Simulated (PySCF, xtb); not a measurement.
C3H9FSi, SMILES CC[Si@H](C)F.

GFN2-xTB (xtb) at its own geometry gives an orbital gap of 6.31 eV and a dipole moment of 2.08 D.

Geometry optimised at B3LYP-D3(BJ)/def2-SVP. The structure was generated by enumeration; whether it is a known compound was not checked. One conformer was computed; it need not be the lowest.

### Question
What does ωB97X/def2-TZVP run with PySCF give? (The exact figures need the calculation; the answer reports its results.)

### Answer
gap 13.52 eV (levels -10.77 and 2.75 eV), dipole 1.97 D.
